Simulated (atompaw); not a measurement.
Logarithmic derivatives: Zr (Z = 40), PAW (atompaw)

```
Element                 : zirconium (Zr)
Generator               : atompaw 4.2.0.5
Type                    : PAW
Functional              : LDA (PW92)
Relativity              : scalar-relativistic
Frozen core             : [Ar] 3d10 4s2
Valence charge          : 10
Reference configuration : 4p6 4d2 5s1 5p0 (charge +1)
Partial waves           : 5s (bound): rc 3.00 bohr; 5s channel at 1.65 Ry: rc 3.00 bohr; 4p (bound): rc 2.25 bohr; 5p (bound, empty): rc 3.00 bohr; 4d (bound): rc 2.85 bohr; 4d channel at -0.2 Ry: rc 3.00 bohr
Local potential         : troulliermartins scheme with l = 3 at 0 Ry, radius 2.20 bohr
Core correction         : smooth core density matched at 2.00 bohr
Augmentation charge     : sinc compensation charge, radius 2.90 bohr; PAW radius 3.00 bohr; waves and projectors: custom rrkj gramschmidtortho
```

The phase is arctan(r·u′/u) with u = r·R(r), unwrapped; energies in Ry, scanned from -5 to 5 Ry. A pole is an energy at which the radial function vanishes at the test radius. The pseudo phase is shifted by a multiple of π to meet the all-electron one at the reference energy, and phase errors are pseudo minus all-electron; the curves can meet again beyond the range given. Levels narrower than the energy grid can be missing from the lists of poles.

**Question.** For each channel, where are the poles, and over which energies does the pseudopotential scatter like the atom?

**Answer.**

```
channel  radius (bohr)  reference energy (Ry)  poles, all-electron  poles, pseudo  unbroken range about the reference energy with phases within 0.05 rad  phase error 1 Ry above the reference energy (rad)
      s           3.02                  -0.75          -4.48, 1.14           1.14                                                            -4.4 to 3.4                                             -0.001
      p           3.02                  -0.47          -2.83, 2.13    -2.83, 1.33                                                              below 0.0                                             -0.069
      d           3.02                  -0.75          -0.37, 4.02          -0.37                                                              below 0.6                                             +0.016
```

Note: ghost state, extra bound levels that the all-electron valence spectrum of the same l lacks: s at -107.0 eV. A true bound ghost makes a file unfit for plane-wave use.

Phases in the s channel:

```tsv
E (Ry)	all-electron	pseudo
-5.00	1.387	-1.742
-4.76	1.368	-1.748
-4.52	-0.216	-1.754
-4.28	-1.735	-1.761
-4.04	-1.756	-1.769
-3.80	-1.769	-1.778
-3.56	-1.782	-1.789
-3.32	-1.796	-1.801
-3.08	-1.811	-1.815
-2.84	-1.829	-1.833
-2.60	-1.851	-1.854
-2.36	-1.878	-1.881
-2.12	-1.913	-1.916
-1.88	-1.961	-1.964
-1.64	-2.032	-2.034
-1.40	-2.143	-2.144
-1.16	-2.341	-2.342
-0.92	-2.736	-2.736
-0.68	-3.418	-3.418
-0.44	-4.000	-4.001
-0.20	-4.298	-4.299
0.04	-4.455	-4.455
0.28	-4.548	-4.549
0.52	-4.611	-4.612
0.76	-4.657	-4.658
1.00	-4.694	-4.694
1.24	-4.724	-4.725
1.48	-4.752	-4.752
1.72	-4.777	-4.777
1.96	-4.802	-4.802
2.20	-4.828	-4.828
2.44	-4.856	-4.858
2.68	-4.889	-4.893
2.92	-4.929	-4.939
3.16	-4.981	-5.004
3.40	-5.055	-5.112
3.64	-5.172	-5.331
3.88	-5.380	-5.924
4.12	-5.804	-6.954
4.36	-6.520	-7.433
4.60	-7.083	-7.621
4.84	-7.362	-7.721
```

Cost: the atompaw run behind this took 4.9 s (wall time) on one thread (processor not recorded).
